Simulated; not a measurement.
The gradient vanishes at this geometry of [WF4(OH)]+.

```xyz
7

W     -0.1621    -0.3259    -0.0036
F      1.3860    -1.1655    -0.3235
F     -0.7381    -0.1287     1.6796
F     -1.2199     0.1442    -1.3689
F     -0.9712    -1.9492    -0.0210
O      0.6371     1.2787     0.0138
H      1.0683     2.1462     0.0235
```
Charge +1, spin multiplicity 1.

Q: Is this stationary point a minimum or a saddle point for PBE0/def2-TZVP with def2 ECPs, restricted? Give the evidence from the Hessian.

A: Minimum. Vibrational wavenumbers (cm⁻¹): 113, 113, 217, 217, 290, 335, 335, 538, 538, 744, 796, 796 (the lowest ones). Spin–orbit coupling is left out, which matters for heavy atoms.
